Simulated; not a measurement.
Born–Oppenheimer molecular dynamics of C2H4BN (8 atoms, charge 0, multiplicity 1). It starts at the highest image of a converged band. Of that band: Neighbouring images differ by up to 2.1 eV, so the band resolves the path poorly. A vibrational analysis at the climbing image gives one clearly imaginary mode, 1056i cm⁻¹: a first-order saddle point.

Theory: RKS r2SCAN-D4/STO-3G.

```json
{
  "ensemble": "NVE (velocity Verlet)",
  "time step": "0.5 fs",
  "steps asked": "200",
  "starting velocities drawn for": "100 K",
  "seed": "4075"
}
```

First frame:

```xyz
8
Properties=species:S:1:pos:R:3
C -0.587 1.188 -0.219
C 0.109 0.064 -0.102
B 1.309 -1.462 -0.108
N 0.083 -1.170 0.536
H -0.242 2.008 -0.855
H -1.535 1.342 0.313
H 1.464 -0.370 -0.757
H -0.600 -1.599 1.192
```

Question: How far do the bonds stretch over the last three quarters of this one trajectory? (Pairs bonded in most of those frames.)

Answer: 
| bond | mean (Å) | spread (Å) | shortest | longest |
| --- | --- | --- | --- | --- |
| C1–C2 | 1.338 | 0.030 | 1.29 | 1.41 |
| C1–H5 | 1.095 | 0.021 | 1.06 | 1.13 |
| C1–H6 | 1.097 | 0.019 | 1.06 | 1.14 |
| C2–B3 | 1.596 | 0.127 | 1.42 | 1.83 |
| C2–N4 | 1.458 | 0.074 | 1.33 | 1.64 |
| B3–N4 | 1.430 | 0.079 | 1.28 | 1.61 |
| B3–H7 | 1.244 | 0.101 | 1.05 | 1.45 |
| N4–H8 | 1.051 | 0.017 | 1.02 | 1.09 |

Mean temperature of the second half: 1951 K. The conserved energy stayed within 0.91 meV per atom of its start (net change -0.014 meV per atom), so the integration is sound. The system heated up, since it started high on the potential surface and ran downhill. A run of 0.1 ps of so small a system gives no equilibrium averages. The orbitals stay closed-shell, which can raise the energy where a bond breaks towards radicals; this wasn't checked here. Limits of this set-up: minimal basis.

Run time: 4.9 min on 1 thread of Arm Neoverse V2 (shared host), peak memory 0.094 GiB.
